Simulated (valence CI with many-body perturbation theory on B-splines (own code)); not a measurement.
## Rg⁷⁹⁺: E2, M1 decay

Calculated by configuration interaction combined with many-body perturbation theory (CI+MBPT): four valence electrons over a frozen Dirac-Fock core [Ar] 3d10, radial functions for each j: 11 s, 11 p, 9 d, 7 f, 5 g, 2 h, 1 i, with the one-electron correlation potential Σ1 (screened to all orders), the two-electron term Σ2, the three-electron term Σ3, Breit, model QED; selected single and double excitations, second order for the rest (own B-spline code, finite nucleus).

No measured spectrum was set against this ion. As an estimate, large intervals hold to a few tenths of a per cent, small ones and those within an open d or f shell to about a per cent. The start configuration was taken from a lighter ion of the sequence.

Lines 1 to 17 of 17 in falling wavelength, among levels below 189.39 Ry, chosen from the decays that carry over 1 % of a level's rate. Wavelengths and rates use the calculated energies. Electric multipoles are in the length gauge, E1 and E2 with the static RPA response of the core. S is in atomic units (e²a₀⁴ for E2 and M2, e²a₀⁶ for E3), for M1 in squared Bohr magnetons. Weak lines are less certain than strong ones. Lines between different terms over intervals too small for the method are left out, as are lines whose strength nearly cancels.

Levels are named by their leading jj configuration (3d3/2^4 stands for four electrons in 3d with j = 3/2), which in mixed levels can hold well under half, so a name can repeat and another be missing. Letters in brackets count levels of one name in rising energy.

| λ vac (nm) | Upper | Lower | Type | A (s⁻¹) | S (a.u.) |
| --- | --- | --- | --- | --- | --- |
| 1.434 | (4s 4p1/2 4p3/2 4d5/2) J=4 [a] | (4s 4p1/2^2 4d5/2) J=3 | M1 | 3.05e+09 | 3.01e+00 |
| 1.404 | (4s 4p1/2 4p3/2 4d5/2) J=5 | (4s 4p1/2^2 4d5/2) J=3 | E2 | 9.38e+08 | 5.03e-03 |
| 1.396 | (4s^2 4p3/2 4d5/2) J=4 | (4s^2 4p1/2 4d5/2) J=3 | M1 | 2.94e+09 | 2.67e+00 |
| 1.396 | (4s^2 4p3/2 4d5/2) J=4 | (4s^2 4p1/2 4d5/2) J=3 | E2 | 4.15e+08 | 1.77e-03 |
| 1.392 | (4s^2 4p3/2 4d5/2) J=4 | (4s^2 4p1/2 4d5/2) J=2 | E2 | 7.65e+08 | 3.22e-03 |
| 1.381 | (4s^2 4p1/2 4p3/2) J=1 | (4s^2 4p1/2^2) J=0 | M1 | 3.86e+09 | 1.13e+00 |
| 1.371 | (4s^2 4p3/2^2) J=2 | (4s^2 4p1/2 4p3/2) J=2 | M1 | 2.93e+09 | 1.40e+00 |
| 1.371 | (4s^2 4p3/2^2) J=2 | (4s^2 4p1/2 4p3/2) J=2 | E2 | 1.88e+09 | 4.07e-03 |
| 1.371 | (4s^2 4p1/2 4p3/2) J=2 | (4s^2 4p1/2^2) J=0 | E2 | 1.03e+09 | 2.22e-03 |
| 1.361 | (4s^2 4p3/2^2) J=2 | (4s^2 4p1/2 4p3/2) J=1 | M1 | 2.95e+09 | 1.38e+00 |
| 1.361 | (4s^2 4p3/2^2) J=2 | (4s^2 4p1/2 4p3/2) J=1 | E2 | 8.53e+08 | 1.78e-03 |
| 1.348 | (4s^2 4p3/2^2) J=0 | (4s^2 4p1/2 4p3/2) J=2 | E2 | 2.78e+09 | 1.10e-03 |
| 1.338 | (4s^2 4p3/2^2) J=0 | (4s^2 4p1/2 4p3/2) J=1 | M1 | 6.17e+09 | 5.48e-01 |
| 0.8881 | (4s 4p1/2 4p3/2 4d3/2) J=4 | (4s^2 4p1/2 4p3/2) J=2 | E2 | 8.11e+09 | 3.60e-03 |
| 0.8820 | (4s 4p1/2^2 4d3/2) J=2 | (4s^2 4p1/2^2) J=0 | E2 | 9.48e+09 | 2.26e-03 |
| 0.7802 | (4s 4p1/2^2 4d5/2) J=2 | (4s^2 4p1/2^2) J=0 | E2 | 2.65e+10 | 3.42e-03 |
| 0.7352 | (4s^2 4p1/2 4f5/2) J=2 | (4s^2 4p1/2^2) J=0 | E2 | 2.97e+10 | 2.85e-03 |

The calculation behind this took 3.5 min (wall time) on one thread of Arm Neoverse V1. The host was shared, so the time is rough.
